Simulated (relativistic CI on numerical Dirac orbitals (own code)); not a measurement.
## Slater and spin-orbit integrals, Lr⁷⁷⁺

Method of calculation: Dirac-Coulomb-Breit CI, orbitals from a KLI potential per configuration, a model potential for QED, unscaled Slater integrals (own radial code, finite nucleus).

Slater integrals F^k, G^k are unscaled and averaged over j, outside the closed core [Ne]; ζ comes from projecting the Hamiltonian with its Breit term on Σ l·s of the shell.

- 3s²3p⁶3d⁸: F^2(3d,3d) = 887820, F^4(3d,3d) = 572970, ζ(3d) = 1.0518e+06 cm⁻¹; <r>(3d) = 0.1147, <r^2>(3d) = 0.01526 (bohr units).
- 3s²3p⁵3d⁹: ζ(3p) = 9.243e+06, F^2(3p,3d) = 778920, G^1(3p,3d) = 835620, G^3(3p,3d) = 553340, ζ(3d) = 1.0468e+06 cm⁻¹; <r>(3p) = 0.1244, <r^2>(3p) = 0.01814, <r>(3d) = 0.1148, <r^2>(3d) = 0.01528 (bohr units).
- 3s²3p⁴3d¹⁰: F^2(3p,3p) = 763160, ζ(3p) = 9.243e+06 cm⁻¹; <r>(3p) = 0.1245, <r^2>(3p) = 0.01816 (bohr units).

Question: Give the Racah parameters of the d shell in 3s²3p⁶3d⁸.

Answer: B = F²/49 − 5F⁴/441 = 11623 cm⁻¹ and C = 35F⁴/441 = 45474 cm⁻¹.

Averages of the first 10 configurations, taken without configuration mixing, which lowers the lowest level and can move excited configurations by several eV; other configurations of the list can lie among them:

```tsv
Configuration	Parity	States	Average energy above the lowest level (eV)
3s²3p⁶3d⁸	even	45	271.1
3s²3p⁵3d⁹	odd	60	1622.4
3s²3p⁴3d¹⁰	even	15	2986.2
3s3p⁶3d⁹	even	20	3182.6
3p⁶3d¹⁰	even	1	6111.2
3s3p⁵3d¹⁰	odd	12	4531.0
3s²3p⁶3d⁷4s	even	240	3962.7
3s²3p⁶3d⁷4p	odd	720	4556.9
3s²3p⁴3d⁹4s	even	300	6651.9
3s²3p⁶3d⁷4d	even	1200	5075.7
```

The calculation behind this needed 1 s of wall time on one thread (processor not recorded).
